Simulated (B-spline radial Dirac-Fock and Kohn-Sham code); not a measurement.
**Np⁵⁺ 5f7/2: cross section and angular parameters**

System: neptunium as Np⁵⁺, configuration [Rn] 5f2; threshold 64.85 eV (orbital energy of the model). These are calculated numbers from a B-spline atomic structure program; the model is Dirac-Hartree-Slater photoionisation with a Latter tail; cross sections with all multipoles, angular parameters from the dipole term and its interference with E2.

For linearly polarised light dσ/dΩ = σ/(4π) [1 + β P₂(cos θ) + (δ + γ cos²θ) sin θ cos φ], with θ from the polarisation vector and φ the angle between the beam and the projection of the electron momentum on the plane normal to the polarisation.

```
hν (eV)   σ (kb)       β       γ       δ
     80     2500   0.392  -0.015  -0.002
    117      582   0.646  -0.044   0.000
    123      450   0.718  -0.052   0.001
    300     31.5  -0.276   0.035   0.002
    321     35.5  -0.125   0.037  -0.003
    471     39.8   0.442   0.002  -0.006
    570     33.8   0.620  -0.017  -0.001
    600     31.9   0.662  -0.021   0.001
   1120     10.6   1.005   0.007   0.031
 1486.9        ?       ?       ?       ?
   1690     3.87   1.096   0.135   0.059
   2000     2.45   1.108   0.218   0.072
   2180     1.91   1.110   0.266   0.080
   2520     1.25   1.105   0.358   0.094
   2630     1.10   1.103   0.387   0.098
 2984.4    0.745   1.091   0.480   0.112
   3580    0.415   1.065   0.628   0.136
   4150    0.254   1.037   0.758   0.158
   4830    0.150   1.003   0.898   0.184
   5290    0.109   0.981   0.984   0.202
 5414.7    0.100   0.974   1.006   0.207
   5550   0.0917   0.968   1.030   0.212
   6210   0.0609   0.937   1.137   0.238
   6670   0.0468   0.917   1.205   0.255
   7500   0.0301   0.882   1.317   0.286
   8080   0.0226   0.860   1.387   0.308
 9251.7   0.0134   0.818   1.511   0.351
   9570   0.0117   0.807   1.542   0.362
  12000  0.00473   0.736   1.741   0.447
```

**Question.** Give the values at Al Kα (taken as 1486.9 eV).

**Answer.** σ = 5.40 kb, β = 1.078, γ = 0.084, δ = 0.049.
